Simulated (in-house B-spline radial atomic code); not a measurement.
Successive ionisation energies of californium; each step leads to the configuration of the next row (after the last: [Kr] 4d10 4f2). NIST's values go from ground level to ground level; the uncertainty of those that are theory runs from under 0.1 % in few-electron ions to several per cent in heavy many-electron ones. Computed with a B-spline radial code for spherical atoms: non-relativistic Hartree-Fock, average of the configuration, point nuclei.

This level leaves out relativity, spin-orbit splitting included, which matters for heavy ions.

```tsv
ion	configuration	ionisation energy (eV)	tabulated value (eV)	computed minus tabulated (eV)	highest orbital	largest mean radius (bohr)
Cf36+	[Kr] 4d10 4f14 5s2	1263.6	1420	-156.4	5s	0.6112
Cf37+	[Kr] 4d10 4f14 5s1	1303.1	1470	-166.9	5s	0.60767
Cf38+	[Kr] 4d10 4f14	1778.3	1620	158.3	4f	0.33027
Cf39+	[Kr] 4d10 4f13	1851.0	1700	151.0	4f	0.32891
Cf40+	[Kr] 4d10 4f12	1924.8	1790	134.8	4f	0.32754
Cf41+	[Kr] 4d10 4f11	1999.5	1880	119.5	4f	0.32617
Cf42+	[Kr] 4d10 4f10	2075.3	1960	115.3	4f	0.3248
Cf43+	[Kr] 4d10 4f9	2152.2	2050	102.2	4f	0.32343
Cf44+	[Kr] 4d10 4f8	2230.0	2130	100.0	4f	0.32205
Cf45+	[Kr] 4d10 4f7	2308.8	2220	88.8	4f	0.32068
Cf46+	[Kr] 4d10 4f6	2388.6	2320	68.6	4f	0.31931
Cf47+	[Kr] 4d10 4f5	2469.5	2410	59.5	4f	0.31793
Cf48+	[Kr] 4d10 4f4	2551.3	2490	61.3	4f	0.31656
Cf49+	[Kr] 4d10 4f3	2634.1	2580	54.1	4f	0.3152
```

Cost: 15 timed runs behind this took 0.05 to 0.11 s of wall time each (median 0.09 s), on one thread (processor not recorded).
